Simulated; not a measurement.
## Energy profile

The step: CH₆Si ([CH3][SiH3]) + H₂O + NH₃ → CH₇NSi ([CH3][SiH2][NH2]) + H₂O + H₂; bonds formed: Si1–N7, H2–H8, H6–O9; bonds broken: Si1–H2, H6–N7, H8–O9 (atoms numbered as in the saddle structure below).

| atom | x (Å) | y (Å) | z (Å) |
| --- | --- | --- | --- |
| Si1 | -0.4171 | -0.9791 | -0.3577 |
| H2 | 0.2481 | -0.4046 | 1.3582 |
| H3 | -0.7351 | -1.4239 | -1.7756 |
| H4 | -0.2357 | -2.2946 | 0.3067 |
| C5 | -1.8440 | 0.1557 | 0.0469 |
| H6 | 1.3401 | 0.7632 | -0.1617 |
| N7 | 1.1769 | -0.1499 | -0.8745 |
| H8 | 0.6308 | 0.5139 | 1.3054 |
| O9 | 1.1629 | 1.5690 | 0.8944 |
| H10 | -2.6585 | 0.0463 | -0.6719 |
| H11 | -2.2099 | -0.0437 | 1.0556 |
| H12 | -1.4965 | 1.1925 | 0.0344 |
| H13 | 1.9559 | -0.7891 | -0.7442 |
| H14 | 1.1507 | 0.0991 | -1.8582 |
| H15 | 1.9314 | 1.7455 | 1.4422 |

Electronic energies by CCSD(T) at an estimated basis limit (MP2 extrapolated from triple and quadruple zeta, plus CCSD(T) − MP2 in triple zeta), on PBE0-D4/def2-TZVP structures; CH11NOSi, closed shell; no counterpoise correction. Basis: def2-TZVPP and def2-QZVPP; cores frozen in the correlated methods. Extrapolation: Hartree–Fock as exp(−7.88 √X), correlation as X^−2.97.

Q: Give the profile in kcal/mol, counted from the separated reactants. (An estimate is asked for; the value comes from the calculation.)

A: By the calculation:
```json
{"point": "separated: CH6Si (linked as [CH3][SiH3]; Si1, H2, H3, H4, C5, H10, H11, H12; singlet) + NH3 (H6, N7, H13, H14; singlet) + H2O (H8, O9, H15; singlet)", "kcal/mol": "0.00"}
{"point": "start structure", "kcal/mol": "-9.44"}
{"point": "saddle", "kcal/mol": "33.92"}
{"point": "end structure", "kcal/mol": "-13.20"}
{"point": "separated: CH7NSi (linked as [CH3][SiH2][NH2]; Si1, H3, H4, C5, N7, H10, H11, H12, H13, H14; singlet) + H2 (H2, H8; singlet) + H2O (H6, O9, H15; singlet)", "kcal/mol": "-6.35"}
```

No T1 diagnostic of these runs exceeds 0.012.

For scale, one of the runs: CCSD(T)/def2-TZVPP, 289 basis functions, launched by `dft run in.yaml --threads 8 --pin off --events-out ev --progress --plain --max-ram 19148MiB`. The run took 2.4 min on 8 CPU threads of an Arm Neoverse V1 (shared host), with 9.1 GiB of host memory at its peak.
